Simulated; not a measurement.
Results of a calculation; reference values are marked as such.
Species: P V. Configuration: [Ne] 3s1. Level of theory: scalar-relativistic Kohn-Sham, BLYP, spin-polarised, spherical densities, finite nucleus; open shells are filled with parallel spins first; Fermi nuclear charge, rms radius 3.1889 fm (a radial shooting solver on a logarithmic mesh with Libxc functionals).

Normalised radial functions P(r) = r R(r), r in bohr:

r	2s down	3s up
0.003761	0.1113	0.0411
0.004781	0.1391	0.0513
0.006078	0.1731	0.0639
0.007726	0.2143	0.0791
0.009822	0.2633	0.0971
0.01249	0.3206	0.1183
0.01587	0.3858	0.1423
0.02018	0.4572	0.1685
0.02586	0.5333	0.1964
0.03287	0.6020	0.2215
0.04179	0.6547	0.2404
0.05312	0.6752	0.2470
0.06753	0.6432	0.2336
0.08585	0.5356	0.1914
0.1091	0.3329	0.1131
0.1387	0.0276	-0.0036
0.1764	-0.3636	-0.1505
0.2242	-0.7906	-0.3041
0.285	-1.1707	-0.4243
0.3624	-1.4071	-0.4597
0.4606	-1.4289	-0.3657
0.5856	-1.2316	-0.1278
0.7444	-0.8893	0.2176
0.9464	-0.5240	0.5792
1.213	-0.2352	0.8407
1.542	-0.0798	0.8817
1.96	-0.0185	0.7009
2.491	-0.0027	0.4147
3.167	-0.0002	0.1746
4.026	0.0000	0.0488
5.119	0.0000	0.0082
6.507	0.0000	0.0007

2s down: eigenvalue -229.69 eV, 1 radial node at r = 0.141 bohr, <r> = 0.517 bohr, 90 % of the charge inside 0.812 bohr. 3s up: eigenvalue -59.624 eV, 2 radial nodes at r = 0.138, 0.644 bohr, <r> = 1.59 bohr, 90 % of the charge inside 2.33 bohr.

Empty levels of this run are not shown, since the potential may be unsettled where no density lies.

The run behind this took 0.14 s of wall time on one thread (processor not recorded).
